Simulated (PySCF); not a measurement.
Molecule: `InChI=1S/C4H5NSe/c5-3-1-2-4-6/h4H,1-2H2`.

Molfile (atoms numbered from 1):
```
C4H5NSe
     RDKit          3D

 11 10  0  0  0  0  0  0  0  0999 V2000
   -2.3602    1.0415   -1.1400 N   0  0  0  0  0  0  0  0  0  0  0  0
   -1.6550    0.2037   -0.7661 C   0  0  0  0  0  0  0  0  0  0  0  0
   -0.7418   -0.8236   -0.2795 C   0  0  0  0  0  0  0  0  0  0  0  0
    0.4781   -0.2498    0.4614 C   0  0  0  0  0  0  0  0  0  0  0  0
    1.3298    0.6187   -0.3998 C   0  0  0  0  0  0  0  0  0  0  0  0
    3.0503    0.4298   -0.6586 Se  0  0  0  0  0  2  0  0  0  0  0  0
   -0.4129   -1.4331   -1.1366 H   0  0  0  0  0  0  0  0  0  0  0  0
   -1.3019   -1.4932    0.3919 H   0  0  0  0  0  0  0  0  0  0  0  0
    0.1177    0.3599    1.3110 H   0  0  0  0  0  0  0  0  0  0  0  0
    1.0737   -1.0760    0.8748 H   0  0  0  0  0  0  0  0  0  0  0  0
    0.7994    1.4425   -0.9027 H   0  0  0  0  0  0  0  0  0  0  0  0
  1  2  3  0
  2  3  1  0
  3  4  1  0
  4  5  1  0
  5  6  2  0
  3  7  1  0
  3  8  1  0
  4  9  1  0
  4 10  1  0
  5 11  1  0
M  END
```

Geometry PBE0-D3(BJ)/def2-SVP throughout; GIAO in PySCF, gas phase, one conformer, non-relativistic; equivalent atoms averaged; basis pcSseg-1.

Task: How do the shifts δ (against NH3, TMS, Me2Se at the same level) depend on the functional? (ppm; last column core-seconds on shared hosts with different chips, so compare them loosely; the GGAs took longer than the global hybrids here, which isn't the general rule, and the cause wasn't traced)

Result: 
| functional | kind | N1 | C5 | C2 | C4 | C3 | Se6 | H11 | H9/H10 | H7/H8 | core-s |
| --- | --- | --- | --- | --- | --- | --- | --- | --- | --- | --- | --- |
| HF | Hartree–Fock | 318.0 | 308.8 | 128.7 | 47.3 | 14.0 | 2436.5 | 12.53 | 3.26 | 2.16 | 7.5 |
| LDA | LDA | 323.7 | 299.8 | 124.4 | 58.7 | 17.7 | 3143.5 | 12.39 | 3.47 | 2.40 | 17 |
| PBE | GGA | 307.1 | 284.8 | 118.9 | 56.9 | 18.8 | 2858.4 | 12.30 | 3.40 | 2.36 | 20 |
| BLYP | GGA | 307.9 | 288.7 | 117.7 | 57.8 | 19.0 | 2867.0 | 12.31 | 3.34 | 2.33 | 20 |
| BP86 | GGA | 304.2 | 285.8 | 118.7 | 57.0 | 18.9 | 2858.8 | 12.31 | 3.41 | 2.37 | 19 |
| OPBE | GGA | 292.3 | 268.1 | 115.6 | 53.5 | 19.2 | 2704.9 | 12.21 | 3.44 | 2.40 | 20 |
| KT2 | GGA | 288.2 | 267.5 | 110.8 | 55.8 | 18.8 | 2572.9 | 12.09 | 3.32 | 2.41 | 20 |
| KT3 | GGA | 283.3 | 261.8 | 109.6 | 54.2 | 19.4 | 2521.4 | 12.04 | 3.30 | 2.38 | 20 |
| B97-D | GGA | 293.0 | 276.6 | 115.3 | 55.4 | 18.8 | 2765.2 | 12.24 | 3.37 | 2.37 | 20 |
| B3LYP | global hybrid | 311.6 | 295.5 | 121.5 | 55.5 | 17.9 | 2859.6 | 12.28 | 3.33 | 2.28 | 14 |
| PBE0 | global hybrid | 310.5 | 292.5 | 123.1 | 54.2 | 17.6 | 2833.0 | 12.26 | 3.37 | 2.30 | 14 |
| mPW1PW91 | global hybrid | 309.8 | 293.1 | 122.9 | 54.1 | 17.7 | 2831.7 | 12.26 | 3.37 | 2.30 | 14 |
| WP04 | global hybrid | 294.3 | 289.8 | 118.7 | 54.0 | 20.4 | 2788.1 | 11.91 | 3.27 | 2.29 | 15 |
| B97-2 | global hybrid | 300.9 | 284.5 | 120.2 | 53.4 | 17.9 | 2770.6 | 12.21 | 3.36 | 2.31 | 15 |
| BHandHLYP | global hybrid | 316.2 | 303.1 | 125.5 | 52.4 | 16.4 | 2763.1 | 12.29 | 3.30 | 2.23 | 14 |
| CAM-B3LYP | range-separated hybrid | 315.3 | 306.0 | 124.8 | 53.8 | 16.8 | 3029.2 | 12.28 | 3.31 | 2.22 | 20 |
| wB97X-D | range-separated hybrid | 308.3 | 296.9 | 124.2 | 53.0 | 17.4 | 2909.9 | 12.22 | 3.33 | 2.23 | 20 |
| LC-wPBE | range-separated hybrid | 309.9 | 310.1 | 128.1 | 50.9 | 16.3 | 3204.1 | 12.27 | 3.34 | 2.16 | 25 |

Task: Which nucleus moves most, in ppm?

Result: Se6 (selenium bonded to C): from 2436.5 ppm with HF to 3204.1 ppm with LC-wPBE. The smallest spread is 0.21 ppm, at H9/H10. Proton shifts span only some 12 ppm, so a few tenths of a ppm matter as much there as several ppm in carbon.

Relativistic effects, spin–orbit coupling among them, are left out; they matter for Se and for the light atoms bonded to it.
